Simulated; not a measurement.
Mulliken charges of CH₃F₃Si (`C[Si](F)(F)F`) from PBE/def2-TZVPP (PBE0-D4/def2-TZVP geometry).

```json
{"atom": "C1", "x (Å)": "-0.805", "y (Å)": "-0.183", "z (Å)": "0.524", "charge (e)": "-0.402"}
{"atom": "Si2", "x (Å)": "0.703", "y (Å)": "0.141", "z (Å)": "-0.456", "charge (e)": "0.838"}
{"atom": "F3", "x (Å)": "1.973", "y (Å)": "-0.547", "z (Å)": "0.179", "charge (e)": "-0.265"}
{"atom": "F4", "x (Å)": "0.569", "y (Å)": "-0.403", "z (Å)": "-1.932", "charge (e)": "-0.265"}
{"atom": "F5", "x (Å)": "1.014", "y (Å)": "1.686", "z (Å)": "-0.558", "charge (e)": "-0.265"}
{"atom": "H6", "x (Å)": "-1.002", "y (Å)": "-1.255", "z (Å)": "0.579", "charge (e)": "0.120"}
{"atom": "H7", "x (Å)": "-0.690", "y (Å)": "0.200", "z (Å)": "1.540", "charge (e)": "0.120"}
{"atom": "H8", "x (Å)": "-1.670", "y (Å)": "0.304", "z (Å)": "0.068", "charge (e)": "0.120"}
```

Q: By hand: the dipole of these point charges (1 e Å = 4.8032 D).

A: Σ q r = (-0.433, -0.093, 0.282) e Å, of length 0.525 e Å = 2.52 D.

Q: How does the dipole of the full density compare? (An estimate is asked.)

A: the program gave: (-0.396, -0.085, 0.257) e Å, 2.30 D; the point charges give 1.10 times that, at 0° from its direction.

Point charges leave out the atoms' own dipoles, such as those of lone pairs, and Mulliken's split depends on the basis, so the close match here is no proof of good charges.

Wall-clock times of runs on this molecule (8 atoms): PBE0-D4/def2-TZVPP single point, 1.9 s; PBE0-D4/def2-TZVP relaxation, 15 s; PBE0-D4/def2-TZVP vibrational analysis, 71 s. They ran on 2 threads (processor not recorded). The program was a development build.
